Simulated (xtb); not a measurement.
C4H9S (SMILES [CH2]C(C)(C)S), doublet, geometry from GFN2-xTB.

xtb was given this input:
```
$ xtb mol.xyz --gfn 2 --uhf 1 --alpb hexane --json

# file mol.xyz
14

C      0.58743936     0.37937218     1.48279252
C      0.24494271    -0.33022421     0.30011842
C     -0.80105123    -1.41535076     0.45284245
C      1.41092554    -0.75110211    -0.57326414
S     -0.64174228     1.10319047    -0.80711740
H     -0.12440477     0.49367211     2.27999453
H      1.47810212     0.97792090     1.52002766
H     -0.35156060    -2.27653823     0.94591929
H     -1.17349404    -1.72970817    -0.51913272
H     -1.63885989    -1.07321425     1.05655524
H      1.05683430    -1.10915794    -1.53692940
H      1.95956425    -1.55286840    -0.08168852
H      2.08692557     0.08392280    -0.73928868
H     -1.67876878     1.23875316     0.01348557
```

Q: What does this run give for the dipole moment, partial charges in atom order?

A: 
```json
{
  "dipole_moment": "2.47 D",
  "partial_charges_in_atom_order": "C1 -0.10, C2 0.09, C3 -0.11, C4 -0.11, S5 -0.35, H6 0.04, H7 0.05, H8 0.05, H9 0.06, H10 0.05, H11 0.05, H12 0.05, H13 0.05, H14 0.17"
}
```
